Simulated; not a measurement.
System: HSiO, charge 1, singlet. HSiO+ (parent SMILES [SiH]=O, singlet).
B3LYP-D3(BJ)/def2-TZVP minimum from the program:
```
Si
O 1 1.4891
H 1 1.4811 2 180.00
```
Charge +1, spin multiplicity 1.

Total energies in cc-pV(Q+d)Z, 10 correlated electrons, 6 frozen orbitals. UHF or UKS for unpaired electrons; spin-orbit terms are left out. Correlated methods leave the cores frozen. No relativity. The T1 diagnostic of HSiO+ reaches 0.031 in these runs. The spin of HSiO+ was assumed, and the state is the lowest solution found for it.

| method | program | energy (Eh) | minus CCSDT(Q) (mEh) |
|---|---|---|---|
| HF | unnamed code | -364.05932 | 384.19 |
| MP2 | unnamed code | -364.42572 | 17.80 |
| CCSD | unnamed code | -364.42110 | 22.41 |
| CCSD(T) | unnamed code | -364.44130 | 2.21 |
| CCSDT(Q) | unnamed code | -364.44351 | 0.00 |

Rough core times of the program's runs on a shared machine: CCSD(T) 30 s, CCSDT(Q) 20 min.
